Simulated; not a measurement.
Reactions of `[SiH3]OC1O[SiH2]1`.

Computed with an electronic-structure code on PBE0-D4/def2-TZVP structures; ΔE is electronic, products minus reactants. CCSD(T)/CBS is the MP2 limit (def2-TZVPP, def2-QZVPP) plus CCSD(T) − MP2 in def2-TZVPP, frozen cores. This one scheme is used for every species, atoms too. For atomizations the MP2-based limit and the directly extrapolated one differ by several kJ/mol either way, and by 10 to 25 for some Ge, Se and Sn compounds, so smaller differences from it don't rank the levels. Functionals use def2-TZVPP. No spin–orbit coupling; open shells (•) take unrestricted orbitals. Spin–orbit coupling would lower the free atoms: a little for C, O, Si. Each species was taken in one conformer, which may not be the lowest.

```tsv
reaction	CCSD(T)/CBS(def2) (kJ/mol)
`[SiH3]OC1O[SiH2]1` + H–F → `FC1O[SiH2]1` + silanol	6
`[SiH3]OC1O[SiH2]1` → C• + 6 H• + 2 O• + 2 Si•	3856
`[SiH3]OC1O[SiH2]1` → `O[SiH]1OC[SiH2]1`	?
`[SiH3]OC1O[SiH2]1` + CH₃SH → `CSC1O[SiH2]1` + silanol	?
`[SiH3]OC1O[SiH2]1` → `C1O[SiH2]O[SiH2]1`	-319
`[SiH3]OC1O[SiH2]1` → `O=CO[SiH2][SiH3]`	-83
`[SiH3]OC1O[SiH2]1` → `[SiH3]C1O[SiH2]O1`	-75
```

(1) Fill in the missing values. (Best estimate.)

Largest T1 diagnostic: 0.016, for `O=CO[SiH2][SiH3]`.

Answers

(1) The program gave: `[SiH3]OC1O[SiH2]1` → `O[SiH]1OC[SiH2]1`: -155.6 kJ/mol; `[SiH3]OC1O[SiH2]1` + CH₃SH → `CSC1O[SiH2]1` + silanol: -44.8 kJ/mol.

Wall times of runs on species here (2 to 11 atoms): PBE0-D4/def2-TZVPP single point (10 runs), 0.15 to 3.3 s each; PBE0-D4/def2-TZVP vibrational analysis (9 runs), 1.2 s to 2.9 min each. They ran on 2 to 4 threads of various Arm Neoverse and Intel Xeon processors (where recorded). Some hosts were shared, so the times are rough. The program was a development build.
